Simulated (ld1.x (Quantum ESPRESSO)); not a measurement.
protactinium (Pa), TM semilocal: configuration errors across variants

- Element: protactinium
- Generator: ld1.x (Quantum ESPRESSO) 7.5
- Type: norm-conserving Troullier–Martins (semilocal form)
- Functional: PBE
- Relativity: scalar-relativistic
- Frozen core: [Rn]
- Valence charge: 5
- Reference configuration: 5f2 6d1 7s0 7p0 (charge +2)
- Partial waves: 7s (bound, empty): rc 3.35 bohr; 7p (bound, empty): rc 4.20 bohr; 5f (bound): rc 1.10 bohr; 6d (bound): rc 2.55 bohr
- Local potential: the d channel
- Core correction: none

All-electron excitation energies from the reference (eV): (1) 5f2 6d1 7s2 7p0 -18.413; (2) 5f2 6d1 7s1 7p0 -11.825; (3) 5f2 6d0 7s0 7p0 17.887; (4) 5f1 6d1 7s2 7p0 -11.098; (5) 5f2 6d0 7s2 7p0 -13.031; (6) 5f2 6d1 7s1.5 7p0 -15.740; (7) 5f1 6d0 7s0 7p0 48.929.

A semilocal file is local in each channel, so a ghost entry of none says nothing of the separable form that plane-wave codes build from it.

Errors AE − PS in meV (a dash: test not solved or not reliable):

```tsv
change	(1)	(2)	(3)	(4)	(5)	(6)	(7)	bound ghosts
base	+525	+215	+303	+249	+392	+377	-197	none
wave 5f (bound): rc 1.10 bohr becomes 5f (bound): rc 0.74 bohr	+524	+214	+303	+255	+392	+377	-182	not determined
wave 5f (bound): rc 1.10 bohr becomes 5f (bound): rc 0.80 bohr	+525	+215	+303	+253	+392	+377	-187	none
wave 5f (bound): rc 1.10 bohr becomes 5f (bound): rc 1.08 bohr	+525	+215	+303	+249	+392	+377	-197	none
wave 5f (bound): rc 1.10 bohr becomes 5f (bound): rc 1.14 bohr	+525	+215	+303	+249	+392	+377	-197	none
wave 5f (bound): rc 1.10 bohr becomes 5f (bound): rc 1.30 bohr	+525	+215	+303	+250	+392	+377	-197	none
wave 5f (bound): rc 1.10 bohr becomes 5f (bound): rc 1.42 bohr	+525	+215	+304	+253	+392	+377	-196	none
wave 5f (bound): rc 1.10 bohr becomes 5f (bound): rc 1.54 bohr	+525	+215	+304	+259	+392	+377	-193	none
wave 5f (bound): rc 1.10 bohr becomes 5f (bound): rc 1.62 bohr	+525	+215	+303	+264	+392	+377	-191	none
```

Give the same row for: wave 5f (bound): rc 1.10 bohr becomes 5f (bound): rc 0.98 bohr.

+525, +215, +303, +250, +392, +377, -195; bound ghosts: none.

Run times: 10 timed runs behind this took 1.7 to 1.8 s of wall time each (median 1.8 s), on one thread (processor not recorded).
